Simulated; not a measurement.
One change: `BN([SiH3])[SiH2]C` becomes `BN[SiH2]C`.

PBE0-D4/def2-TZVP geometries, multiplicity 1. Each molecule was computed in one conformer, which needn't be the lowest.

```json
{"property": "LUMO energy (B3LYP/def2-TZVPP) / eV", "`BN([SiH3])[SiH2]C`": "-0.75"}
{"property": "size of the dipole moment (B3LYP/def2-TZVPP) / D", "`BN([SiH3])[SiH2]C`": "1.13"}
{"property": "HOMO energy (PBE/def2-TZVPP) / eV", "`BN([SiH3])[SiH2]C`": "-7.05"}
{"property": "LUMO energy (PBE0/def2-TZVPP) / eV", "`BN([SiH3])[SiH2]C`": "-0.54"}
{"property": "zero-point energy (PBE0-D4/def2-TZVP) / kJ/mol", "`BN([SiH3])[SiH2]C`": "282.4"}
{"property": "HOMO energy (ωB97M-V/def2-TZVPP) / eV", "`BN([SiH3])[SiH2]C`": "-10.51"}
```

Problem. What does the change do to each property? (Estimate.)

Solution. The program gave:
```
                                        property  `BN[SiH2]C`  shift
             LUMO energy (B3LYP/def2-TZVPP) / eV        -0.31   0.44
size of the dipole moment (B3LYP/def2-TZVPP) / D         1.87   0.74
               HOMO energy (PBE/def2-TZVPP) / eV        -7.04   0.01
              LUMO energy (PBE0/def2-TZVPP) / eV        -0.08   0.46
  zero-point energy (PBE0-D4/def2-TZVP) / kJ/mol        242.6  -39.8
           HOMO energy (ωB97M-V/def2-TZVPP) / eV       -10.58  -0.07
```

The zero-point energy changes by -39.8 kJ/mol with -9 modes. Dipoles are sizes alone; their direction can turn.

B3LYP here is the variant with VWN-RPA as its local correlation; programs differ in this.

Positive LUMOs are unbound, so they and the gaps depend on the basis.

Wall times of runs on species here (12 to 15 atoms): PBE0-D4/def2-TZVPP single point (2 runs), 3 to 5 s each on 2 threads, plus one NVIDIA H100 GPU for one of the runs; PBE0-D4/def2-TZVP vibrational analysis (2 runs), 90 s to 3.8 min each on 2 threads, plus one NVIDIA H100 GPU for one of the runs. The processor was AMD EPYC 7R13 (where recorded). Some hosts and some GPUs were shared, and the program was a development build.
